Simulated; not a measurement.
Harmonic frequencies (cm⁻¹) at PBE0-D4/def2-TZVP from the program: 45, 69, 125, 229, 241, 343, 383, 475, 527, 597, 615, 675, 764, 833, 858, 926, 2143, 2160, 2218, 2235, 2666.

Each molecule was computed in one conformer, which needn't be the lowest.

**Question.** Which molecule is it?
A. `[I][Ga]1[CH2]C[O]1`
B. `F[SiH]1[SiH2][SiH2]1`
C. `S[SiH2][GeH2][I]`
D. `[GeH3][S][SiH2]I`

**Answer.** C.

Wall times of runs on species here: PBE0-D4/def2-TZVP vibrational analysis (4 runs), 76 s to 2.8 min each. They ran on 2 to 4 threads of various AMD EPYC and Arm Neoverse processors. Shared hosts; development build.
